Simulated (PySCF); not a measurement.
The PySCF input:
```python
from pyscf import gto, scf, dft

mol = gto.Mole()
mol.atom = '''
    H    -0.00306512    0.07735829    2.15139521
    N    -0.00173582    0.06478905    1.14577413
    C    -0.00544177    1.14296516    0.34032033
    C     0.00416020   -1.05198339    0.35633521
    C    -0.00219146    0.77883833   -0.96507126
    C     0.00402130   -0.64308464   -0.94873942
    H     0.00794089   -2.03683772    0.77993376
    H    -0.00387345    1.41173950   -1.82730995
    H     0.00785878   -1.26619621   -1.82150703
'''
mol.basis = '6-31g**'
mol.spin = 1
mol.verbose = 4
mol.build()

mf = dft.UKS(mol)
mf.xc = 'r2scan'
mf.kernel()
```

Problem. What does this run give for the Mulliken (on the basis functions themselves) charges in atom order, total energy, dipole moment?

Solution. 
| Quantity | Result |
|---|---|
| Mulliken (on the basis functions themselves) charges in atom order | H1 0.30, N2 -0.48, C3 0.14, C4 0.03, C5 -0.18, C6 -0.17, H7 0.13, H8 0.12, H9 0.11 |
| total energy | -209.3544 Eh |
| dipole moment | 1.80 D |

These values belong to the state on which the SCF converged, which isn't shown to be the lowest.
